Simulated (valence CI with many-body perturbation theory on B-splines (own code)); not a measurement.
**Gd42+: what the settings do**

Computed by configuration interaction combined with many-body perturbation theory (CI+MBPT): four valence electrons over a frozen Dirac-Fock core [Ar], a basis of 6 s, 6 p, 5 d, 5 f, 1 g functions for each j, with the one-electron correlation potential Σ1, the two-electron term Σ2, the three-electron term Σ3, Breit, model QED; selected CI, second order for the rest, scaled by the run's own slope (own B-spline code, finite nucleus).

The last digits are not significant, and no measured levels were compared; by estimate large intervals hold to a few tenths of a per cent, small ones and those within an open d or f shell to about a per cent. Only levels of the ground parity were solved; by the run's estimate the other parity begins above the list, which can be wrong where configurations are misplaced.

The reference run has the lowest level (3d3/2^4) J=0 and an ionisation energy of 3312.20 eV. Its largest variational space holds 8005 state functions.

Levels are named by their leading jj configuration (3d3/2^4 stands for four electrons in 3d with j = 3/2), which in mixed levels can hold well under half, so a name can repeat and another be missing. Letters in brackets count levels of one name in rising energy.

Changed runs:
A. scale of Σ2 1 → 1.2
B. Breit term on → off
C. box radius (bohr) 2.6653 → 1.73; three-electron term on → off
D. correlating orbitals by l 3 3 3 3 1 → 0 0 0 0 0 (bad on purpose)

Excitation energies of the reference run in cm⁻¹, and shifts in cm⁻¹:

```csv
Level,Reference,A,B,C,D
(3d3/2^3 3d5/2) J=1,233097,+677,+8075,-1084,-1306
(3d3/2^3 3d5/2) J=4,315966,+683,+15859,+287,-295
(3d3/2^3 3d5/2) J=2,321014,+369,+12142,-1093,-630
(3d3/2^3 3d5/2) J=3,347847,+312,+12792,-416,-197
(3d3/2^2 3d5/2^2) J=0,526651,+828,+14527,+127,-1254
(3d3/2^2 3d5/2^2) J=2 [a],542664,+610,+15834,-1676,-530
(3d3/2^2 3d5/2^2) J=4 [a],545671,+1299,+22513,-818,-1461
(3d3/2^2 3d5/2^2) J=3 [a],559994,+856,+18957,-855,-1108
(3d3/2^2 3d5/2^2) J=5,588626,+1311,+26057,-474,-928
(3d3/2^2 3d5/2^2) J=6,608807,+1582,+31296,-123,-774
(3d3/2^2 3d5/2^2) J=1,612839,+231,+17725,-1260,-195
(3d3/2^2 3d5/2^2) J=4 [b],642313,+641,+25057,+676,-113
Ionisation energy (eV),3312.20,+1.69,+2.70,-0.15,-0.43
```

Run times: 4 timed runs behind this needed 6.1 to 11 s of wall time each, on one thread of AMD EPYC 9R45 (Zen 5). The hosts were shared with other jobs, which can slow a run.
